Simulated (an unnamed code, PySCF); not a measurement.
C3H2F2O, SMILES O1C(F)(F)C=C1.

Geometry: B3LYP-D3(BJ)/def2-SVP.

Vertical ionisation energy (IE) and electron affinity (EA) in eV. Rows of orbital energies are one-electron estimates. Where ΔSCF, EOM or ADC give a negative EA the extra electron is unbound and the value depends on the basis.

```
level                                                                   IE     EA
-------------------------------------------------------------------  -----  -----
−ε(HOMO), −ε(LUMO), M06-2X/def2-TZVP (PySCF)                          8.86  -0.23
−ε(HOMO), −ε(LUMO), PBE/def2-TZVP (PySCF)                             6.10   1.70
ΔSCF, PBE0/def2-SVPD (unnamed code), final states of multiplicity 2 and 2  10.00  -1.32
ΔSCF, PBE/def2-SVPD (unnamed code), final states of multiplicity 2 and 2    9.87  -1.35
```

### Question
What vertical singlet–triplet gap does ΔSCF give with PBE0/def2-SVPD (unnamed code) and with PBE/def2-SVPD (unnamed code)? (An estimate is asked for; the answer gives what the named calculation found.)

### Answer
3.62 and 3.70 eV (triplet above singlet where positive).
